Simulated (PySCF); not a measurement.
**$^{19}$F chemical shifts**

Rapidly exchanging positions averaged, one conformer, no relativistic terms, gas phase. GFN2-xTB geometry; σ from GIAO-PBE0/pcSseg-1; PySCF 2.14.

Shieldings were converted by a linear fit to measured shifts: $^{19}$F: δ = 146.13 − 0.903σ +14.6 on sp3 carbon (rms 6.0 ppm, 223 shifts, 7.0 ppm with the 5 outliers that the fit left out vs CFCl3, solution or neat liquid). Occasional misses reach two or three times the rms, and more in compound classes unlike the fitted ones.

Problem. Give the $^{19}$F shifts of `FCCC([SiH3])([SiH3])CF`.

Solution. 
```csv
compound,environment,δ (ppm)
[F:1][CH2:2][CH2:3][C:4]([SiH3:5])([SiH3:6])[CH2:7][F:8],F1: fluorine on an sp3 carbon,-208.7
[F:1][CH2:2][CH2:3][C:4]([SiH3:5])([SiH3:6])[CH2:7][F:8],F8: fluorine on an sp3 carbon,-212.1
```

Problem. Match the shifts -66.0, -128.2, -220.2 ppm to `CCN[SiH2][C@@H](C)C(F)(F)F`, `C=NC([SiH3])([SiH3])CCF`, `C#C[C@@](C)(F)SCOCC`.

Solution. -66.0: CCN[SiH2][C@@H](C)C(F)(F)F (fluorine of a CF3 group); -128.2: C#C[C@@](C)(F)SCOCC (fluorine on an sp3 carbon); -220.2: C=NC([SiH3])([SiH3])CCF (fluorine on an sp3 carbon).

Run times: 4 timed runs behind this (PBE0/pcSseg-1 NMR shielding; inputs of 20 to 22 atoms) needed 29 to 94 s of wall time each, on one thread of AMD EPYC 9R45 or Arm Neoverse N1 (where recorded). Some hosts were shared with other jobs.
